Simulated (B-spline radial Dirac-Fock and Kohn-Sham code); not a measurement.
## EELS cross sections of the Rn O3 edge

System: the free radon atom, configuration [Xe] 4f14 5d10 6s2 6p6. Level of theory: the first Born approximation with generalised oscillator strengths from a Dirac-Hartree-Slater potential (longitudinal and transverse terms; continuum final states only, so no white lines or fine structure); a B-spline atomic structure program. The edge is taken at 127.0 eV (tabulated value).

Partial cross sections σ(β, Δ) in barn, integrated over a window Δ above the edge and up to the collection semi-angle β, for parallel illumination:

```csv
E₀ (kV),β (mrad),Δ = 25 eV,Δ = 50 eV,Δ = 100 eV,Δ = 200 eV,Δ = 300 eV
60,50,23300,36200,49100,58800,61900
80,100,19600,30800,42900,54200,59200
100,10,6310,9340,12100,14200,15100
100,50,16400,25700,35400,43800,46900
100,100,?,?,?,?,?
120,5,3540,5280,6960,8320,8890
120,50,14500,22700,31500,39300,42400
120,100,14600,23000,32000,40500,44300
200,5,3350,4990,6570,7870,8440
200,20,9370,14300,19000,22300,23500
200,50,10600,16700,23200,29300,32000
200,100,10700,16700,23300,29500,32200
300,10,5820,8700,11200,13100,13900
300,20,8260,12800,17400,20900,22100
```

Problem. Give the row for 100 kV and 100 mrad.

Solution. 16600 b for 25 eV, 26100 b for 50 eV, 36400 b for 100 eV, 46000 b for 200 eV, 50300 b for 300 eV.

Values without a named source are computed, but for edge energies of neutral atoms, which are taken from tables.
